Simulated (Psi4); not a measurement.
Psi4 was given this input:
```
memory 2 GB

molecule mol {
-1 3
  As    0.000000    0.000000    0.000000
}

set basis def2-svp
set reference uks

energy('b3lyp')
print_variables()
```

**Question.** What is the computed <S^2> (Psi4 with B3LYP/def2-SVP)?

**Answer.** 2.002

**Question.** What is the computed total energy (B3LYP/def2-SVP)?

**Answer.** -4471.150500 Ry

A gas-phase anion may not be bound at this level; its values then depend on the basis.

These values belong to the state on which the SCF converged, which isn't shown to be the lowest.
